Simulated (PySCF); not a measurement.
What settings do to a single point of [Ra(BH4)]+

The sound run of [Ra(BH4)]+ (singlet) uses PySCF 2.14.0, RKS BP86, Ra CRENBL with ECP78, B def2-SVP, H def2-SVP; non-relativistic Hamiltonian with scalar-relativistic core potentials where named; density fitting; no spin-orbit coupling, grid (50, 194), threshold 1e-8 Eh and 55 cycles, at the relaxed geometry:

```xyz
6

Ra    0.0000    0.0000   -0.0747
B     0.0000    0.0000    2.6576
H     0.0000    0.0000    3.8694
H     1.1742    0.0000    2.1786
H    -0.5871    1.0168    2.1786
H    -0.5870   -1.0169    2.1786
```

There Ra1 has a Mulliken charge of 1.43 e and the dipole about the centre of mass is 6.63 D. Each run below changes one thing and starts from free metal ions and neutral atoms unless it says otherwise; with 55 cycles, smearing, a level shift and second-order steps follow where DIIS fails, and their cycles count. Energy shifts count from the sound run.

```tsv
change	outcome	cycles	energy shift (eV)	largest force component (eV/Å)	charge on Ra1 (e)	dipole about the centre of mass (D)
threshold 1e-05	converged	7	0.0000	0.01	1.43	6.63
```

One further run converged with energy shift (eV) -0.0134, largest force component (eV/Å) 0.12, charge on Ra1 (e) 1.43, dipole about the centre of mass (D) 6.62. Which change was it?
A. grid (30, 86)
B. start from a density of up to 30 smeared cycles (not counted)
C. spin (2S) set to 3, limit 86 cycles

A.

And the other changes listed?


```
                                                       change    outcome  cycles  energy shift (eV)  largest force component (eV/Å)  charge on Ra1 (e)  dipole about the centre of mass (D)
start from a density of up to 30 smeared cycles (not counted)  converged       6             0.0000                            0.01               1.43                                 6.63
                          spin (2S) set to 3, limit 86 cycles    refused       –                  –                               –                  –                                    –
```

Forces carry noise of the integration grid, about 0.01 to 0.03 eV/Å.

No frequency check is given that shows the relaxed geometry to be a minimum.

Time and hardware: 5 of the runs behind this (PySCF; inputs of 6 atoms) took 1.3 to 16 s of wall time each (median 1.5 s), on 2 threads of Arm Neoverse V1. The hosts were shared with other jobs, which can slow a run.
